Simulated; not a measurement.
Problem. Am68+, 27 electrons, occupied as [Ar] 3d8 4f1 (not the ground configuration). Method: scalar-relativistic Kohn-Sham, PBE, spin-polarised, spherical densities, point nucleus; open shells are filled with parallel spins first (spin-orbit coupling, left out, can overturn this in heavy ions); computed with a radial shooting solver on a logarithmic mesh with Libxc functionals. Some entries of the table are withheld. Estimate them.

orbital,occ.,eigenvalue (eV),<r^2> (bohr^2)
1s up,1,-130454.2,0.0002379
1s down,1,-130454.1,0.0002379
2s up,1,-28470.77,0.003520
2s down,1,-28459.88,0.003517
2p up,3,-24200.29,0.003200
2p down,3,-24190.77,0.003197
3s up,1,(1),0.02152
3s down,1,(2),0.02153
3p up,3,-9216.894,0.02296
3p down,3,-9199.869,0.02297
3d up,5,-8310.888,(3)
3d down,3,-8291.561,(4)
4f up,1,-4162.783,0.06724
4f down,0,-4148.412,0.06734

Solution. 
(1) 3s up eigenvalue (eV): -10415.13
(2) 3s down eigenvalue (eV): -10397.84
(3) 3d up <r^2> (bohr^2): 0.01871
(4) 3d down <r^2> (bohr^2): 0.01872

Cost: the calculation behind this took 0.23 s of wall time on one thread (processor not recorded).
